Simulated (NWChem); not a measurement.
Isomers of C$_{5}$H$_{4}$O, each optimised at PBE0/def2-SVP with NWChem, gas phase unless a solvent is named. Flexible species stand in one conformer each, which need not be the lowest.  Relative energies count from the lowest isomer at each level and are electronic, without zero-point energy, on those geometries.

A: C1OC=C1C#C
B: C(C1OCC=1)#C
C: C#C[C@@H]1C=CO1
D: O=C1C=CC=C1

| quantity | A | B | C | D |
|---|---|---|---|---|
| relative energy, B3LYP/def2-TZVP (kcal/mol) | 53.1 | 55.4 | 61.2 | 0.0 |
| highest harmonic frequency (cm⁻¹), PBE0/def2-SVP | 3491 | 3488 | 3489 | 3281 |
| SMD solvation free energy in water, PBE0/def2-SVP (kcal/mol) | -2.6 | -2.7 | -2.8 | -2.9 |
